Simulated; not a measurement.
Sc4+, configuration [Ne] 3s2 3p5.

All-electron calculation, non-relativistic Kohn-Sham, r2SCAN, spin-polarised, spherical densities, point nucleus; open shells are filled with parallel spins first; meta-GGA in the generalised Kohn-Sham scheme. Program: a radial shooting solver on a logarithmic mesh with Libxc functionals.

Energy parts (eV):
part                      energy
total                 -20578.059
kinetic                20561.223
electron-nucleus      -47794.504
Hartree                 7671.272
exchange-correlation   -1016.051

Orbitals (lengths in bohr, moments of r in powers of bohr):
[
 {"orbital": "1s up", "occ.": "1", "eigenvalue (eV)": "-4446.718", "<1/r>": "20.53"},
 {"orbital": "1s down", "occ.": "1", "eigenvalue (eV)": "-4446.190", "<1/r>": "20.53"},
 {"orbital": "2s up", "occ.": "1", "eigenvalue (eV)": "-532.8150", "<1/r>": "4.272"},
 {"orbital": "2s down", "occ.": "1", "eigenvalue (eV)": "-532.6063", "<1/r>": "4.270"},
 {"orbital": "2p up", "occ.": "3", "eigenvalue (eV)": "-448.8846", "<1/r>": "4.190"},
 {"orbital": "2p down", "occ.": "3", "eigenvalue (eV)": "-448.3675", "<1/r>": "4.188"},
 {"orbital": "3s up", "occ.": "1", "eigenvalue (eV)": "-107.6775", "<1/r>": "1.346"},
 {"orbital": "3s down", "occ.": "1", "eigenvalue (eV)": "-105.5710", "<1/r>": "1.340"},
 {"orbital": "3p up", "occ.": "3", "eigenvalue (eV)": "-84.9667", "<1/r>": "1.247"},
 {"orbital": "3p down", "occ.": "2", "eigenvalue (eV)": "-82.9283", "<1/r>": "1.241"}
]

The highest occupied level is 3p down at -82.928 eV. For comparison, the ionisation energy in NIST's Atomic Spectra Database is 91.95 eV (semi-empirical). In exact Kohn-Sham theory the highest level is minus the ionisation energy, but local and semilocal functionals leave it too shallow, through self-interaction and a potential that decays too fast; potentials with the right tail come closer. Virial ratio -V/T = 2.00082. The density falls to 0.001 e/bohr^3 at r = 2.58 bohr. The electron density at the nucleus is 6187 e/bohr^3. The spin density at the nucleus is 0.2002 e/bohr^3 (1s -0.4326, 2s 0.3180, 3s 0.3148), a Fermi contact field of 10.5 T.

Cost: the calculation behind this needed 0.06 s of wall time on one thread (processor not recorded).
